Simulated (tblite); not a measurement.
Compound: CH5O2Si (doublet state).
SMILES with atom numbers: `[CH3:1][Si@H:2]([O:3])[OH:4]` (hydrogens: H5, H6, H7 on C1; H8 on Si2; H9 on O4)

Structure optimised with GFN2-xTB, isolated species. This method treats the open shell by occupation alone, without spin polarisation.

Give the optimised bond lengths and angles.

| bond | length (Å) |
| --- | --- |
| C1–Si2 | 2.014 |
| Si2–O3 | 1.524 |
| Si2–O4 | 1.632 |
| C1–H5, C1–H6, C1–H7 | 1.077 |
| Si2–H8 | 1.469 |
| O4–H9 | 0.952 |

Bonds in one row agree within 0.01 Å and their mean is given. A selection of angles:
| angle | degrees |
| --- | --- |
| Si2–C1–H5 | 106.9 |
| Si2–C1–H6 | 104.1 |
| H5–C1–H6 | 112.0 |
| H5–C1–H7 | 113.1 |
| C1–Si2–O3 | 107.1 |
| C1–Si2–O4 | 101.5 |
| C1–Si2–H8 | 94.1 |
| O3–Si2–O4 | 123.1 |
| O3–Si2–H8 | 126.0 |
| O4–Si2–H8 | 99.1 |
| Si2–O4–H9 | 121.1 |

Torsions: H9–O4–Si2–C1 116° (anticlinal).

Si2 (silicon bonded to C, 2 O and H) has angles from 94.1° to 126.0°. The O–Si distances run from 1.524 Å (Si2–O3, drawn single) to 1.632 Å (Si2–O4, drawn single), a spread of 0.108 Å.

Its GFN2-xTB frequencies are all real (lowest 117 cm⁻¹). Torsions: C1–Si2–O4–H 116°.

Time: 0.22 s. Hardware: an Arm Neoverse V2 with one thread, shared host. This is the geometry optimisation.

One conformer stands for the species.

These are computed values.
